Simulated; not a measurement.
Species: H2ClGeN, SMILES `[NH2][Ge][Cl]` (charge 0, multiplicity 1).

Give a relaxed geometry from B3LYP-D3(BJ)/def2-TZVP.

Several could match; the one computed here: the end point of this relaxation (other conformers can exist; outside a Z-matrix the atoms follow the SMILES, hydrogens last).
Z-matrix (Å, degrees):
```
N
H 1 1.0094
H 1 1.0101 2 113.31
Ge 1 1.8236 2 122.43 3 179.91
Cl 4 2.2352 1 95.82 2 -179.92
```
